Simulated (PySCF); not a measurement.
NMR problem set

- geometry from GFN2-xTB
- NMR shieldings at PBE0/pcSseg-1/GIAO
- code: PySCF
- no solvent, averaged over atoms made equivalent by symmetry, fast rotation or ring inversion, non-relativistic Hamiltonian, a single conformation

δ = σ(ref) − σ, references computed at the same level: 1H (σref 31.72) and 13C (σref 186.93) against TMS. Splittings of carbon signals by F and P are missing where no couplings were computed. Where no couplings were computed, multiplicities follow the n + 1 count of equivalent neighbours, and m marks all less simple cases (inequivalent or close neighbours, rings, F or P nearby). Shifts are as computed. Against solution values, carbons near 30 ppm lie about +3 ppm off and those near 130 ppm about +5 ppm. Of 1211 compounds with measured shifts, 218 miss one by over three times the rms of a fit or turn the order of signals round; such compounds aren't used in these exercises.

Problem. C$_{6}$H$_{9}$OP. 1H NMR (500 MHz, computed): δ 7.62 (m, 1H), 6.64 (m, 1H), 6.56 (m, 1H), 1.35 (m, 6H). 13C{1H} NMR (computed): δ 166.5, 149.3, 118.0, 117.6, 16.4. What is it?

Solution. SMILES CP(C)c1ccco1. 5 carbon signals for 6 carbons: some carbons are equivalent by symmetry or fast rotation. Carbon types of the structure: 1 × C, 3 × CH, 2 × CH3, which accounts for all hydrogens. δC 166.5: substituted aromatic carbon next to the ring oxygen. δC 149.3: aromatic CH next to the ring oxygen. δC 118.0, 117.6: aromatic CH. δH 7.62: hydrogen on an aromatic CH next to the ring oxygen; the ring current deshields protons in the ring plane.

The shifts were computed for this structure.

Problem. C$_{5}$H$_{3}$F$_{3}$NP. 1H NMR (600 MHz, computed): δ 9.91 (m, 1H), 9.21 (m, 1H), 7.83 (m, 1H). 13C{1H} NMR (computed): δ 193.2 (C), 176.9 (CH), 150.4 (CH), 132.6 (C), 130.0 (CH). Identify the compound.

Solution. `c1cnc(C(F)(F)F)pc1`. 5 carbon signals for 5 carbons: no two carbons are equivalent. Carbon types of the structure: 2 × C, 3 × CH, which accounts for all hydrogens. δC 150.4: aromatic CH next to a ring nitrogen; the adjacent pyridine-type nitrogen withdraws density from it. δC 132.6: CF3 carbon; 3 electronegative neighbours deshield it. δH 9.91, 7.83: hydrogen on an aromatic CH; ring-current deshielding. δH 9.21: hydrogen on an aromatic CH next to a ring nitrogen; ring current plus the neighbouring ring nitrogen.

The data come from this structure; uniqueness wasn't tested.

Timing: of two timed runs behind this (PBE0/pcSseg-1 NMR shielding; inputs of 13 to 17 atoms), the shorter needed 37 s of wall time and the longer 43 s, on one thread of Arm Neoverse N1 (where recorded). Some hosts were shared with other jobs, which can slow a run.
